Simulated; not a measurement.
All-electron atom: Ce in [Xe] 4f1 5d1 6s2.

Calculated with a radial shooting solver on a logarithmic mesh with Libxc functionals: Dirac Kohn-Sham, exchange-only B88, spin-unpolarised, spherical densities, finite nucleus; open shells fill j = l - 1/2 first; Fermi nuclear charge, rms radius 4.8771 fm.

Energy parts (hartree):
| part | energy |
|---|---|
| total | -8862.5681 |
| kinetic | 9510.5521 |
| electron-nucleus | -21591.0481 |
| Hartree | 3425.7370 |
| exchange | -207.8091 |

Orbitals (lengths in bohr, moments of r in powers of bohr; <r^-3> diverges for s and p1/2):
orbital,occ.,eigenvalue (hartree),<r^2>,<r^-3>,<1/r>,small-component weight
1s1/2,2,-1478.625,0.0008208,-,63.34,4.61e-02
2s1/2,2,-236.6183,0.01300,-,14.93,1.00e-02
2p1/2,2,-223.4264,0.009532,-,14.92,1.00e-02
2p3/2,4,-207.0076,0.01079,7089,13.51,9.44e-03
3s1/2,2,-50.90717,0.08865,-,5.388,3.06e-03
3p1/2,2,-45.31673,0.08354,-,5.302,3.01e-03
3p3/2,4,-42.09096,0.09108,1430,4.951,2.84e-03
3d3/2,4,-32.30712,0.07458,234.5,4.817,2.72e-03
3d5/2,6,-31.61430,0.07672,213.3,4.728,2.67e-03
4s1/2,2,-10.26087,0.4585,-,2.234,9.46e-04
4p1/2,2,-8.18475,0.4898,-,2.130,8.80e-04
4p3/2,4,-7.49100,0.5312,308.6,2.015,8.25e-04
4d3/2,4,-4.08165,0.6337,41.96,1.796,6.81e-04
4d5/2,6,-3.96019,0.6503,37.80,1.768,6.66e-04
4f5/2,1,-0.16367,1.639,4.280,1.210,3.40e-04
4f7/2,0,-0.15156,1.684,4.158,1.198,3.35e-04
5s1/2,2,-1.45192,2.594,-,0.8763,2.10e-04
5p1/2,2,-0.88644,3.307,-,0.7723,1.67e-04
5p3/2,4,-0.78553,3.644,44.43,0.7307,1.53e-04
5d3/2,1,-0.08734,10.99,2.515,0.4451,5.86e-05
5d5/2,0,-0.08029,11.63,2.196,0.4335,5.57e-05
6s1/2,2,-0.11478,22.56,-,0.2840,2.45e-05
6p1/2,0,-0.03657,45.45,-,0.2029,1.19e-05
6p3/2,0,-0.03109,51.84,2.369,0.1900,1.05e-05

The highest occupied level is 5d3/2 at -2.377 eV. The configuration is held as typed, so some empty levels lie below it. The electron density at the nucleus is 3.831e+05 e/bohr^3. Summed over all electrons, <r^2> = 96.14 bohr^2, which gives a Langevin (diamagnetic) susceptibility term of -76.1 x 10^-6 cm^3/mol.

Time and hardware: the calculation behind this took 0.14 s on one thread (processor not recorded).
